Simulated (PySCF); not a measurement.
C3H9ClSi (SMILES C[Si](C)(C)Cl), singlet, at a GFN2-xTB geometry; CAMB3LYP/3-21G run with PySCF.

This input is right and runs as meant.

Input for PySCF:
```python
from pyscf import gto, scf, dft

mol = gto.Mole()
mol.atom = '''
    C    -0.749786    1.596724   -0.367297
    Si    0.169352    0.115071    0.399601
    C     1.634702   -0.411308   -0.697683
    C    -1.021455   -1.344569    0.682118
    Cl    0.909135    0.694425    2.215661
    H    -1.167217    1.342949   -1.336705
    H    -1.567859    1.925730    0.267133
    H    -0.085296    2.444611   -0.507256
    H     2.175572   -1.246087   -0.260960
    H     1.299491   -0.716841   -1.683894
    H     2.342599    0.402248   -0.828328
    H    -1.449671   -1.691182   -0.253232
    H    -1.842562   -1.063858    1.335576
    H    -0.512381   -2.186409    1.142728
'''
mol.basis = '3-21g'
mol.charge = 0
mol.spin = 0
mol.verbose = 4
mol.build()

mf = dft.RKS(mol)
mf.xc = 'camb3lyp'
mf.kernel()
mf.analyze()
```

It converges to -865.04748 Eh.

Edit:
```diff
 mf = dft.RKS(mol)
-mf.xc = 'camb3lyp'
+mf.xc = 'camb3lyyp'
 mf.kernel()
```

What happens when this is run?

The functional is misspelt as camb3lyyp. The program stops before any SCF cycle: `KeyError: "LibXCFunctional: name 'CAMB3LYYP' not found."`.

Edit:
```diff
 mol.basis = '3-21g'
-mol.charge = 0
+mol.charge = 1
 mol.spin = 0
```

What does the program do after this edit?

The charge was typed as 1. The program stops before any SCF cycle: `RuntimeError: Electron number 57 and spin 0 are not consistent`.

Edit:
```diff
 mol.atom = '''
-    C    -0.749786    1.596724   -0.367297
-    Si    0.169352    0.115071    0.399601
-    C     1.634702   -0.411308   -0.697683
-    C    -1.021455   -1.344569    0.682118
-    Cl    0.909135    0.694425    2.215661
-    H    -1.167217    1.342949   -1.336705
-    H    -1.567859    1.925730    0.267133
-    H    -0.085296    2.444611   -0.507256
-    H     2.175572   -1.246087   -0.260960
-    H     1.299491   -0.716841   -1.683894
-    H     2.342599    0.402248   -0.828328
-    H    -1.449671   -1.691182   -0.253232
-    H    -1.842562   -1.063858    1.335576
-    H    -0.512381   -2.186409    1.142728
+C    -0.74978598    1.59672421   -0.36729719
+Si    0.16935212    0.11507053    0.39960080
+C     1.63470173   -0.41130752   -0.69768298
+C    -1.02145525   -1.34456870    0.68211767
+Cl    0.90913523    0.69442496    2.21566147
+H    -1.16721741    1.34294873   -1.33670467
+H    -1.56785901    1.92573043    0.26713269
+H    -0.55043910    1.85109012   -0.40928481
+H     2.17557152   -1.24608658   -0.26096019
+H     1.29949050   -0.71684066   -1.68389433
+H     2.34259872    0.40224793   -0.82832830
+H    -1.44967120   -1.69118153   -0.25323206
+H    -1.84256222   -1.06385757    1.33557630
+H    -0.51238124   -2.18640934    1.14272773
 '''
```

What happens when this is run?

Atom 8 was placed far too close to atom 1. The run ends without an error, but with the wrong result: -862.10256 Eh against -865.04748 Eh for the correct input (2.94 Eh). Signs: nuclear repulsion 306.28 Eh in place of 298.11 Eh.

Edit:
```diff
 mol.charge = 0
-mol.spin = 0
+mol.spin = 2
 mol.build()
-mf = dft.RKS(mol)
+mf = dft.UKS(mol)
 mf.xc = 'camb3lyp'
```

What happens when this is run?

The spin was typed as 2, another state of the same parity. The run ends without an error, but with the wrong result: -864.74103 Eh against -865.04748 Eh for the correct input (192.3 kcal/mol). Signs: electrons (alpha, beta) 30, 28 in place of 29, 29; <S^2> 2.00 in place of 0.00.
